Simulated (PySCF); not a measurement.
F$_{3}$In, singlet, at a GFN2-xTB geometry (such geometries of metal compounds can be far from the true shape) (all electrons, no relativity); M062X/3-21G in PySCF.

Starting point, a job that works:

Here is a job for PySCF.
```python
from pyscf import gto, scf, dft

mol = gto.M(
    atom='''
In    0.00000000    0.00000000    0.00000000
F    -1.67769182   -1.02031088    0.03026648
F     0.01519865    1.84496979   -0.67264826
F     1.66249317   -0.82465891    0.64238177
''',
    basis='3-21g',
    verbose=4,
)

mf = dft.RKS(mol)
mf.xc = 'm062x'
mf.kernel()
```

It converges to -6015.38382 Eh.

Edit:
```diff
     basis='3-21g',
+    unit='Bohr',
 )
```

Q: Predict the outcome of the edited job.

A: unit='Bohr' was typed over coordinates in ångström. The run ends without an error, but with the wrong result: -6006.70446 Eh against -6015.38382 Eh for the correct input (8.68 Eh). Signs: nuclear repulsion 745.13 Eh in place of 394.30 Eh.

Edit:
```diff
 mf.xc = 'm062x'
+mf.disp = 'd3-bj'
 mf.kernel()
```

Q: What does the program do after this edit?

A: The dispersion key is misspelt. The program stops before any SCF cycle: `ValueError: Unknown dispersion version d3-bj.`.

Edit:
```diff
-F    -1.67769182   -1.02031088    0.03026648
+F    -0.75496132   -0.45913990    0.01361992
```

Q: What happens when this is run?

A: Atom 2 was placed far too close to atom 1. The run ends without an error, but with the wrong result: -6009.97648 Eh against -6015.38382 Eh for the correct input (5.41 Eh). Signs: nuclear repulsion 548.30 Eh in place of 394.30 Eh.

Edit:
```diff
     atom='''
-In    0.00000000    0.00000000    0.00000000
+In    0,00000000    0.00000000    0.00000000
```

Q: What happens when this is run?

A: A coordinate of atom 1 has a decimal comma. The program accepts it and gives the same energy as the correct input, -6015.38382 Eh, so here the slip does no harm.
